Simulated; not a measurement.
Species: At74+. Configuration: [Ne] 3s1.

All-electron calculation, non-relativistic Kohn-Sham, TPSS, spin-polarised, spherical densities, point nucleus; open shells are filled with parallel spins first (spin-orbit coupling, left out, can overturn this in heavy ions); meta-GGA in the generalised Kohn-Sham scheme; relativity is left out, which matters for an element this heavy. Program: a radial shooting solver on a logarithmic mesh with Libxc functionals.

Energy parts (eV):
| part | energy |
|---|---|
| total | -382344.70 |
| kinetic | 382332.06 |
| electron-nucleus | -785957.62 |
| Hartree | 25308.23 |
| exchange-correlation | -4027.37 |

Orbitals (lengths in bohr, moments of r in powers of bohr; <r^-3> diverges for s and p1/2; r(max) is where P^2 peaks):
orbital  occ.  eigenvalue (eV)  <r^-3>      <r>   r(max)
1s up       1        -92090.85       -  0.01778  0.01181
1s down     1        -92086.71       -  0.01779  0.01181
2s up       1        -20970.06       -  0.07355  0.06354
2s down     1        -20964.54       -  0.07354  0.06354
2p up       3        -20546.73   22610  0.06204  0.04918
2p down     3        -20542.01   22620  0.06203  0.04918
3s up       1        -8944.979       -   0.1705   0.1638
3s down     0        -8913.802       -   0.1704   0.1636

The highest occupied level is 3s up at -8945.0 eV. The electron density at the nucleus is 4.37e+05 e/bohr^3. Spin moment in Bohr magnetons: 1. Virial ratio -V/T = 2.00003. For comparison, the ionisation energy in NIST's Atomic Spectra Database is 9990 eV (theoretical). In exact Kohn-Sham theory the highest level is minus the ionisation energy, but local and semilocal functionals leave it too shallow, through self-interaction and a potential that decays too fast; potentials with the right tail come closer. The spin density at the nucleus is 6154 e/bohr^3 (1s 19, 2s -0, 3s 6136).

The calculation behind this needed 0.07 s of wall time on one thread (processor not recorded).
